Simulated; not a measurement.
The aim was a calculation of BiBr₃, triplet, geometry from GFN2-xTB (such geometries of metal compounds can be far from the true shape) (a higher spin typed on purpose: for a closed-shell molecule this is an excited state) (core potentials on Bi) with B3LYP/def2-SVP.

Input for the program:
Input:
```yaml
crystal:
  periodic: [false, false, false]
  atoms:
    - {symbol: Bi, position_ang: [-0.00964922, 0.05196464, -0.00579277]}
    - {symbol: Br, position_ang: [-1.59250448, -2.06023989, 0.19346659]}
    - {symbol: Br, position_ang: [-0.61071188, 3.28891176, -0.36663198]}
    - {symbol: Br, position_ang: [2.22609880, -1.35190231, 0.18690252]}
basis:
  gaussian:
    orbitals: def2-SVP
hamiltonian:
  xc: b3lyp
magnetization: {spin_polarized: true, initial_magnetization: 2}
kpoints:
  mp_grid: {grid: [1, 1, 1]}
```

The log (banner, timings and long lists left out):

```
Error: invalid value for `basis.gaussian`: such a run doesn't read kpoints; remove what it names
```

Q: Diagnose this run.

A: A plane-wave key was typed in a Gaussian-basis run. The program stops before any SCF cycle: `Error: invalid value for 'basis.gaussian': such a run doesn't read kpoints; remove what it names`. Mend: drop it.
```diff
 magnetization: {spin_polarized: true, initial_magnetization: 2}
-kpoints:
-  mp_grid: {grid: [1, 1, 1]}
```
The mended run converges to -7936.36183 Eh.
